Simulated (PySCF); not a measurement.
C₈H₁₈N₂.
Cartesian coordinates in Å at the PBE0-D3(BJ)/def2-SVP level; atoms count from 1:
```
atom  x, y, z in Å
C1     0.104    0.188    1.922
C2    -0.141   -0.041    0.461
N3     0.773   -0.379   -0.369
N4     2.081   -0.493    0.110
C5     2.715    0.794    0.303
C6     2.834   -1.318   -0.809
C7    -1.562    0.090   -0.078
C8    -1.584   -0.054   -1.598
C9    -2.117    1.468    0.309
C10   -2.440   -1.009    0.538
H11    0.297    1.251    2.143
H12   -0.763   -0.111    2.527
H13    0.990   -0.388    2.227
H14    2.727    1.399   -0.628
H15    3.754    0.636    0.628
H16    2.209    1.376    1.085
H17    3.838   -1.495   -0.397
H18    2.933   -0.858   -1.814
H19    2.332   -2.288   -0.925
H20   -1.196   -1.032   -1.910
H21   -0.955    0.709   -2.078
H22   -2.616    0.054   -1.968
H23   -1.492    2.275   -0.106
H24   -2.169    1.603    1.400
H25   -3.136    1.592   -0.090
H26   -3.467   -0.935    0.147
H27   -2.051   -2.007    0.285
H28   -2.501   -0.933    1.634
```

Computed with PySCF at PBE0/pcSseg-1, non-relativistic, on one gas-phase PBE0-D3(BJ)/def2-SVP geometry that isn't relaxed in the solvent. The solvent is an IEF-PCM continuum (van der Waals radii × 1.2). Only the electrostatic response of the medium enters.

Gas phase at PBE0/pcSseg-1: HOMO -5.69 eV, LUMO 0.27 eV, dipole 1.32 D.

Q: What does the continuum do to the energy, the frontier levels and the dipole at PBE0/pcSseg-1 in acetonitrile and dimethylsulfoxide?

A: 
```
          solvent      ε  E(solvent) − E(gas) (kJ/mol)  polarisation term (kJ/mol)  distortion of the solute (kJ/mol)  HOMO (eV)  LUMO (eV)  dipole (D)
     acetonitrile  35.69                        -18.18                      -21.73                               3.55      -5.84       0.19        2.11
dimethylsulfoxide  46.83                        -18.44                      -22.11                               3.67      -5.84       0.19        2.13
```

The first energy column is the sum of the next two and covers electrostatics alone. From acetonitrile to dimethylsulfoxide the lowering changes by a factor 1.01, Onsager's factor (ε − 1)/(2ε + 1) by 1.01 and ε itself by 1.3.

Q: Which radius a makes the point-dipole formula ΔE = −[(ε − 1)/(2ε + 1)]·μ²/a³ give the value in dimethylsulfoxide, with the gas-phase dipole?

A: μ = 0.518 au and |ΔE| = 0.00702 Eh give a = 1.40 Å; the farthest nucleus lies 4.17 Å from the centroid of the nuclei, so such a sphere wouldn't even hold the nuclei. The formula assumes a rigid point dipole at the centre of a sphere.

Q: Give the dipole vector in the frame of the coordinates (D, pointing from negative to positive charge), gas and dimethylsulfoxide.

A: Gas (0.11, 0.75, 1.07), solvent (-0.13, 1.24, 1.73). Its length changes by +62 % and its direction by 8°.

Q: Which Hirshfeld charges (PBE0/pcSseg-1) respond most in acetonitrile (means over atoms taken as equivalent)?

A: 
```json
{"atoms": "N3", "environment": "C=N nitrogen", "gas (e)": "-0.097", "solvent (e)": "-0.120", "change": "-0.023"}
{"atoms": "N4", "environment": "nitrogen bonded to 2 C and N", "gas (e)": "-0.049", "solvent (e)": "-0.058", "change": "-0.009"}
{"atoms": "H11/H12/H13", "environment": "methyl hydrogen", "gas (e)": "+0.042", "solvent (e)": "+0.047", "change": "+0.005"}
{"atoms": "C5/C6", "environment": "N-methyl carbon", "gas (e)": "-0.077", "solvent (e)": "-0.081", "change": "-0.004"}
{"atoms": "H14 (×6)", "environment": "methyl hydrogen", "gas (e)": "+0.037", "solvent (e)": "+0.039", "change": "+0.002"}
{"atoms": "C2", "environment": "C=N carbon", "gas (e)": "+0.086", "solvent (e)": "+0.089", "change": "+0.003"}
```

Q: Which Mayer bond orders change most in acetonitrile?

A: 
```csv
bond,length (Å),gas,solvent,change
C1–C2,1.500,1.029,1.042,+0.013
N3–N4,1.398,0.964,0.955,-0.009
C1–H11,1.102,0.927,0.920,-0.007
N4–C5,1.449,0.946,0.940,-0.006
C1–H12,1.098,0.944,0.939,-0.005
C7–C8,1.527,1.058,1.054,-0.004
N4–C6,1.446,0.965,0.962,-0.003
C2–C7,1.526,0.909,0.912,+0.003
```

Run times: 3 timed runs behind this (PBE0/pcSseg-1 NMR shielding; inputs of 28 atoms) took 68 to 76 s of wall time each, on one thread of Arm Neoverse V1. The hosts were shared with other jobs.
